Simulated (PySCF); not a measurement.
Bonds: In1-C2 2.411 Å, C2-N3 1.162 Å, N3-C4 1.408 Å. In1 carries H8, H9, H10; C4 carries H5, H6, H7.

- structure optimised with PBE0-D3(BJ)/def2-SVP
- KT2/pcSseg-1 (def2-TZVP on In) with gauge-including orbitals
- code: PySCF 2.14.0 with density-fitted response routines
- single conformer, scalar relativity only through the core potential, fast rotation and ring inversion assumed for equivalent nuclei, no solvent

Shifts are taken against calculated references (same method and geometry level): 13C (183.22 ppm) and 1H (31.18 ppm) vs TMS; NH3 for 15N (264.30 ppm).

```
    atoms  nucleus  count  δ (ppm)
H8/H9/H10       1H      3        ?
       C2      13C      1    146.3
       C4      13C      1     26.9
       N3      15N      1    173.8
 H5/H6/H7       1H      3        ?
```

Q: Fill in the missing shifts.

A: 
- H8/H9/H10: 4.71 ppm, hydrogen on a In bonded to C
- H5/H6/H7: 3.38 ppm, hydrogen on a carbon bonded to N

In is described by an effective core potential, so it has no shielding of its own here; spin–orbit effects on the atoms bonded to it, which can be large, are absent, and the values of these neighbours are rough. Shifts are as computed, not scaled to solution data. Of 1211 compounds with measured shifts, 218 miss one by over three times the rms of a fit or turn the order of signals round; such compounds aren't used in these exercises. Experimental scales use liquid or dissolved standards, which lie at an offset from isolated NH3 (liquid NH3: subtract about 20 ppm). Unscaled 15N shifts of sp2 nitrogen come out 20 to 40 ppm too high even then.

Cost: the KT2/pcSseg-1 In:def2-TZVP NMR shielding run behind this (10 atoms in its input) took 25 s of wall time on one thread (processor not recorded).
